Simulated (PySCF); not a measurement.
Geometry:
```csv
atom,x (Å),y (Å),z (Å)
Zr1,0.083,0.246,-1.376
C2,0.061,-0.959,0.813
S3,0.496,-2.659,0.842
C4,-1.260,-0.487,0.584
C5,-1.228,0.929,0.626
C6,0.105,1.333,0.867
C7,0.904,0.171,0.985
H8,1.811,-2.472,0.595
H9,-2.134,-1.110,0.402
H10,-2.080,1.591,0.473
H11,0.462,2.360,0.927
H12,1.978,0.140,1.165
Cl13,2.284,-0.417,-1.924
Cl14,-0.160,2.397,-2.311
Cl15,-1.354,-1.139,-2.625
```

Geometry: PBE0-D3(BJ)/def2-SVP; GIAO shifts from PySCF 2.14, gas phase, scalar relativity only through the core potential, averaged over equivalent atoms.

At PBE0/pcSseg-1 (def2-TZVP on Zr) (246 basis functions, 82 s wall time on 1 thread of an Arm Neoverse V1, shared host):
```
         atoms  δ (ppm)
            C2    129.2
         C5/C6    120.5
         C4/C7    118.7
            S3    -23.2
       H10/H11     6.46
        H9/H12     6.44
            H8     3.89
Cl13/Cl14/Cl15    457.0
```

Shifts are taken against calculated references (same method and geometry level): $^{13}$C (σ = 184.41 ppm) and $^{1}$H (σ = 31.27 ppm) against TMS; $^{33}$S (σ = 495.66 ppm) against CS2; $^{35}$Cl (σ = 943.27 ppm) vs HCl.

Task: Estimate the result of repeating the calculation with KT2/pcSseg-1 (def2-TZVP on Zr).

Result: 
| atoms | δ at KT2/pcSseg-1 (def2-TZVP on Zr) | change |
| --- | --- | --- |
| C2 | 120.0 | -9.2 |
| C5/C6 | 111.3 | -9.2 |
| C4/C7 | 109.5 | -9.2 |
| S3 | 6.0 | +29.2 |
| H10/H11 | 6.28 | -0.18 |
| H9/H12 | 6.22 | -0.22 |
| H8 | 3.86 | -0.03 |
| Cl13/Cl14/Cl15 | 491.4 | +34.4 |

Chemical shifts δ = σref − σ; $^{13}$C (σ = 183.22 ppm), $^{1}$H (σ = 31.18 ppm) against TMS; $^{33}$S (σ = 518.69 ppm) vs CS2; $^{35}$Cl (σ = 942.74 ppm) against HCl, all at this level.

The largest change is at Cl13/Cl14/Cl15 (chlorine bonded to Zr). Cost: 246 basis functions, 86 s wall time on 1 thread of an Arm Neoverse V1, shared host. The order of the carbon signals is the same at both levels.

Zr is described by an effective core potential, so it has no shielding of its own here; spin–orbit effects on the atoms bonded to it, which can be large, are absent, and the values of these neighbours are rough. The averaged Cl atoms aren't alike in the static structure (σ from 444 to 523 ppm); the average presumes fast exchange among these sites.
